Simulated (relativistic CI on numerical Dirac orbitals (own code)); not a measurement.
**Electric-dipole transitions in Hs⁵²⁺**

Calculated at this level of theory: Dirac-Coulomb-Breit CI, orbitals from a KLI potential per configuration, a model potential for QED, unscaled Slater integrals (own radial code, finite nucleus).

CI space (outside the closed core [Ar] 3d10): 4s²4p⁶4d¹⁰4f¹⁰, 4s²4p⁶4d⁹4f¹¹, 4s²4p⁶4d⁸4f¹², 4s²4p⁶4d¹⁰4f⁹5s, 4s²4p⁵4d¹⁰4f¹¹, 4s²4p⁶4d¹⁰4f⁸5s², 4s²4p⁴4d¹⁰4f¹², 4s4p⁶4d¹⁰4f¹¹, 4s²4p⁵4d⁹4f¹², 4p⁶4d¹⁰4f¹², 4s4p⁶4d⁹4f¹². Levels of other configurations are missing.

```csv
λ vac (Å),Lower,Upper,A (s⁻¹),E lower (Ry),E upper (Ry)
24.491,4s²4p⁶4d¹⁰4f¹⁰ ⁵I8 [1],4s²4p⁶4d⁹4f¹¹ ³I°7 [200],2.66e+11,0.0000,37.2081
24.557,4s²4p⁶4d¹⁰4f¹⁰ ⁵I8 [1],4s²4p⁶4d⁹4f¹¹ ⁵I°7 [194],2.81e+11,0.0000,37.1076
24.628,4s²4p⁶4d¹⁰4f¹⁰ ⁵I8 [1],4s²4p⁶4d⁹4f¹¹ ⁵H°7 [186],7.12e+12,0.0000,37.0005
25.054,4s²4p⁶4d¹⁰4f¹⁰ ³D2 [3],4s²4p⁶4d⁹4f¹¹ ¹D°2 [187],1.62e+12,0.6482,37.0201
25.166,4s²4p⁶4d¹⁰4f¹⁰ ³G5 [2],4s²4p⁶4d⁹4f¹¹ ³H°5 [171],9.04e+11,0.5683,36.7787
25.166,4s²4p⁶4d¹⁰4f¹⁰ ³G5 [2],4s²4p⁶4d⁹4f¹¹ ⁵D°4 [170],3.07e+11,0.5683,36.7778
25.207,4s²4p⁶4d¹⁰4f¹⁰ ³G5 [2],4s²4p⁶4d⁹4f¹¹ ³H°6 [167],1.98e+11,0.5683,36.7201
25.231,4s²4p⁶4d¹⁰4f¹⁰ ³G5 [2],4s²4p⁶4d⁹4f¹¹ ³F°4 [165],3.19e+12,0.5683,36.6851
25.290,4s²4p⁶4d¹⁰4f¹⁰ ³G5 [2],4s²4p⁶4d⁹4f¹¹ ³G°5 [159],9.20e+11,0.5683,36.6006
25.299,4s²4p⁶4d¹⁰4f¹⁰ ³H6 [4],4s²4p⁶4d⁹4f¹¹ ⁵H°7 [186],2.57e+11,0.9811,37.0005
25.382,4s²4p⁶4d¹⁰4f¹⁰ ³G5 [2],4s²4p⁶4d⁹4f¹¹ ³G°5 [153],1.55e+12,0.5683,36.4701
25.432,4s²4p⁶4d¹⁰4f¹⁰ ³D2 [3],4s²4p⁶4d⁹4f¹¹ ³P°1 [154],4.64e+12,0.6482,36.4799
25.498,4s²4p⁶4d¹⁰4f¹⁰ ³H6 [4],4s²4p⁶4d⁹4f¹¹ ³H°6 [167],3.46e+12,0.9811,36.7201
25.557,4s²4p⁶4d¹⁰4f¹⁰ ³H6 [4],4s²4p⁶4d⁹4f¹¹ ⁵H°6 [163],4.88e+11,0.9811,36.6380
25.583,4s²4p⁶4d¹⁰4f¹⁰ ³D2 [3],4s²4p⁶4d⁹4f¹¹ ³D°2 [145],1.86e+12,0.6482,36.2685
25.604,4s²4p⁶4d¹⁰4f¹⁰ ³F4 [6],4s²4p⁶4d⁹4f¹¹ ⁵D°4 [170],3.18e+11,1.1864,36.7778
25.670,4s²4p⁶4d¹⁰4f¹⁰ ³F4 [6],4s²4p⁶4d⁹4f¹¹ ³F°4 [165],1.24e+12,1.1864,36.6851
25.682,4s²4p⁶4d¹⁰4f¹⁰ ³F4 [5],4s²4p⁶4d⁹4f¹¹ ³G°5 [159],1.24e+12,1.1184,36.6006
25.700,4s²4p⁶4d¹⁰4f¹⁰ ⁵I8 [1],4s²4p⁶4d⁹4f¹¹ ⁵I°8 [133],4.09e+12,0.0000,35.4583
25.770,4s²4p⁶4d¹⁰4f¹⁰ ¹D2 [7],4s²4p⁶4d⁹4f¹¹ ¹D°2 [187],3.11e+12,1.6582,37.0201
25.827,4s²4p⁶4d¹⁰4f¹⁰ ³F4 [6],4s²4p⁶4d⁹4f¹¹ ³G°5 [153],2.55e+11,1.1864,36.4701
25.923,4s²4p⁶4d¹⁰4f¹⁰ ¹D2 [7],4s²4p⁶4d⁹4f¹¹ ³D°3 [173],1.38e+12,1.6582,36.8111
25.953,4s²4p⁶4d¹⁰4f¹⁰ ³D2 [3],4s²4p⁶4d⁹4f¹¹ ¹D°2 [137],3.41e+11,0.6482,35.7608
25.981,4s²4p⁶4d¹⁰4f¹⁰ ³F4 [5],4s²4p⁶4d⁹4f¹¹ ³F°4 [141],1.77e+12,1.1184,36.1930
26.031,4s²4p⁶4d¹⁰4f¹⁰ ³F4 [6],4s²4p⁶4d⁹4f¹¹ ³F°4 [141],3.34e+11,1.1864,36.1930
26.046,4s²4p⁶4d¹⁰4f¹⁰ ⁵I7 [8],4s²4p⁶4d⁹4f¹¹ ³I°7 [200],9.29e+11,2.2212,37.2081
26.074,4s²4p⁶4d¹⁰4f¹⁰ ³D2 [3],4s²4p⁶4d⁹4f¹¹ ³F°3 [135],2.46e+12,0.6482,35.5978
26.294,4s²4p⁶4d¹⁰4f¹⁰ ⁵I8 [9],4s²4p⁶4d⁹4f¹¹ ³K°8 [198],1.16e+12,2.5261,37.1826
26.304,4s²4p⁶4d¹⁰4f¹⁰ ³G5 [2],4s²4p⁶4d⁹4f¹¹ ³G°5 [129],3.69e+11,0.5683,35.2114
26.329,4s²4p⁶4d¹⁰4f¹⁰ ¹D2 [7],4s²4p⁶4d⁹4f¹¹ ³D°2 [145],4.30e+11,1.6582,36.2685
26.463,4s²4p⁶4d¹⁰4f¹⁰ ³F4 [5],4s²4p⁶4d⁹4f¹¹ ³F°4 [134],2.11e+11,1.1184,35.5538
26.470,4s²4p⁶4d¹⁰4f¹⁰ ⁵I8 [9],4s²4p⁶4d¹⁰4f⁹5s ³K°8 [183],1.45e+11,2.5261,36.9531
26.515,4s²4p⁶4d¹⁰4f¹⁰ ³F4 [6],4s²4p⁶4d⁹4f¹¹ ³F°4 [134],2.32e+11,1.1864,35.5538
26.659,4s²4p⁶4d¹⁰4f¹⁰ ⁵I7 [8],4s²4p⁶4d⁹4f¹¹ ⁵K°8 [149],3.05e+11,2.2212,36.4030
26.669,4s²4p⁶4d¹⁰4f¹⁰ ³G5 [2],4s²4p⁶4d⁹4f¹¹ ³H°6 [123],9.31e+11,0.5683,34.7377
26.729,4s²4p⁶4d¹⁰4f¹⁰ ³F4 [5],4s²4p⁶4d⁹4f¹¹ ³G°5 [129],1.69e+11,1.1184,35.2114
26.752,4s²4p⁶4d¹⁰4f¹⁰ ³I7 [19],4s²4p⁶4d⁹4f¹¹ ³K°8 [198],2.34e+11,3.1190,37.1826
26.782,4s²4p⁶4d¹⁰4f¹⁰ ³F4 [6],4s²4p⁶4d⁹4f¹¹ ³G°5 [129],7.31e+11,1.1864,35.2114
26.789,4s²4p⁶4d¹⁰4f¹⁰ ⁵I8 [1],4s²4p⁶4d⁹4f¹¹ ⁵K°9 [110],4.88e+11,0.0000,34.0159
26.805,4s²4p⁶4d¹⁰4f¹⁰ ³G4 [12],4s²4p⁶4d⁹4f¹¹ ³H°5 [171],5.44e+11,2.7823,36.7787
26.829,4s²4p⁶4d¹⁰4f¹⁰ ³H6 [4],4s²4p⁶4d⁹4f¹¹ ³I°7 [125],6.58e+11,0.9811,34.9467
26.889,4s²4p⁶4d¹⁰4f¹⁰ ³F4 [5],4s²4p⁶4d⁹4f¹¹ ³G°5 [126],5.58e+11,1.1184,35.0086
26.900,4s²4p⁶4d¹⁰4f¹⁰ ⁵F5 [11],4s²4p⁶4d⁹4f¹¹ ⁵H°6 [163],2.25e+11,2.7612,36.6380
27.029,4s²4p⁶4d¹⁰4f¹⁰ ³G5 [2],4s²4p⁶4d⁹4f¹¹ ³H°6 [114],3.36e+11,0.5683,34.2821
27.411,4s²4p⁶4d¹⁰4f¹⁰ ³H6 [4],4s²4p⁶4d⁹4f¹¹ ³I°7 [113],1.55e+11,0.9811,34.2251
```

Terms are leading LS components. Brackets give the number of a level in order of energy, since labels repeat. The list gives strong lines, with weight on those to low levels, without lines whose two gauges differ by over a factor of 2.5, among the lowest 200 of 2989 levels, so that lines to higher ones, which can be the strongest, are missing. Levels whose partners in the same complex of configurations lie outside the list can be far off, and so can their lines. Rates are taken at the computed energies, electric ones in the length gauge.

At this charge energies of transitions that change n are usually good to better than 1 %, and those within a shell (Δn = 0) to a few per cent.

LS names give the leading component of a level, which can be under half, so a name can repeat, a term be missing and a line seem to break the LS rules.

Timing: the calculation behind this took 2.8 s (wall time) on one thread (processor not recorded).
